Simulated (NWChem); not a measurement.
System: BNH6O; SMILES of its parts BO.N

```xyz
9

B     -0.6060     0.2480    -0.0036
H     -1.2721     0.1791     1.0298
H     -1.2785     0.1840    -1.0367
O      0.4265     1.2324     0.0318
H      0.5081     1.6734    -0.8148
N      0.1913    -1.2361     0.0297
H      0.7762    -1.3736    -0.7958
H     -0.4659    -2.0136     0.0993
H      0.8021    -1.2539     0.8478
```
Atoms are numbered in this order, from 1.

Results from NWChem. Pople sets run with spherical d functions. Structure relaxed at the PBE0/def2-SVP level. B3LYP is NWChem's, with the RPA form of VWN correlation. GIAO values for the isolated, static molecule; σ is the absolute isotropic shielding, δ = σ(reference) − σ with the isolated reference molecule computed at the same levels (11B: boron trifluoride, 1H: tetramethylsilane, 15N: ammonia, 17O: water).

For level PBE0/pcSseg-1:

```
Property                 Result
-----------------------  ------
δ B1 (ppm)                -17.3
δ H2 (ppm)                 3.28
δ H3 (ppm)                 3.26
δ O4 (ppm)                 37.6
δ H5 (ppm)                 0.73
δ N6 (ppm)                 59.6
δ H7 (rotor mean) (ppm)    2.20
```

### Question
Estimate the same quantities for level B3LYP/6-311G**.

### Answer
| Property | Result |
|---|---|
| δ B1 (ppm) | -13.4 |
| δ H2 (ppm) | 3.41 |
| δ H3 (ppm) | 3.45 |
| δ O4 (ppm) | 46.4 |
| δ H5 (ppm) | 0.43 |
| δ N6 (ppm) | 65.3 |
| δ H7 (rotor mean) (ppm) | 2.08 |
